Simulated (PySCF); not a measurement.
# A series of related compounds

GIAO PBE0/pcSseg-1 with x2c-TZVPall-2c (s decontracted) on the heavy atoms, X2C, PBE0-D3(BJ)/def2-SVP geometries, gas phase, PySCF. M is the heaviest atom of each compound, L the lightest kind of atom bonded to it; the spin change is spin–orbit less spin-free X2C; one conformer each, equivalent atoms averaged; a dash stands where the basis or a missing run makes a value unusable.

Known, with spin–orbit coupling:
| compound | M | σ(M), ppm | L | σ(L), ppm | spin change at L, ppm | size of Vzz(M), au |
| --- | --- | --- | --- | --- | --- | --- |
| Mo(thiophene)(CO)3 | Mo | 1752 | C | 97.0 | +2.1 | 0.83 |

Fill in the table for: Mo(C6H6)(CO)3; Mo(eta6-pyridine)(CO)3.

## Answers


| compound | M | σ(M), ppm | L | σ(L), ppm | spin change at L, ppm | size of Vzz(M), au |
| --- | --- | --- | --- | --- | --- | --- |
| Mo(C6H6)(CO)3 | Mo | 2049 | C | 89.8 | +0.4 | 0.23 |
| Mo(eta6-pyridine)(CO)3 | Mo | 1964 | C | 66.7 | +0.1 | 0.36 |

Cost: 6 timed runs behind this (inputs of 16 to 19 atoms) took 2.2 to 13 min of wall time each (median 5.4 min), on one thread of Arm Neoverse V2 or Intel Xeon 6975P-C. The hosts were shared with other jobs.
